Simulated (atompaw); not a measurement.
PBE PAW (atompaw) dataset for rhodium (Rh), scalar-relativistic all-electron reference.

atompaw 4.2.0.5 input, output lines left out:

```
Rh 45
GGA-PBE scalarrelativistic loggrid 1500 logderivrange -3 5 201
5 5 4 0 0 0
5 0 0
5 1 1
4 2 8
0 0 0
c
c
c
c
v
c
c
c
v
c
v
2
3.00 2.85 2.70 2.05
y
0.85
n
y
2.1
n
y
0.95
n
custom rrkj vanderbiltortho sinc
3 0.5 ultrasoft
3.00
2.65
3.00
3.00
2.00
1.70
```

**Question.** Estimate the cutoffs (Ry, on a coarse ladder) from which the occupation-weighted sum of valence levels, in a spherical-Bessel basis at the reference potential, stays within 10 and 1 mRy of its value at 400 Ry.

**Answer.** 30 Ry and 45 Ry.

**Question.** Does the potential have ghost states?

**Answer.** No extra level below or beside the all-electron valence levels (s, p, d, f tested).

**Question.** Is the overlap operator S = 1 + Σ q|β⟩⟨β| positive definite (Bessel basis up to 400 Ry)?

**Answer.** Yes: its lowest eigenvalue is 0.29 (d channel).

**Question.** Which valence shell sets the plane-wave cutoff?

**Answer.** 4d: its level needs 30 Ry to come within 1 mRy, against 6 Ry for 5p.

Time and hardware: the atompaw run behind this took 4.1 s (wall time) on one thread (processor not recorded).
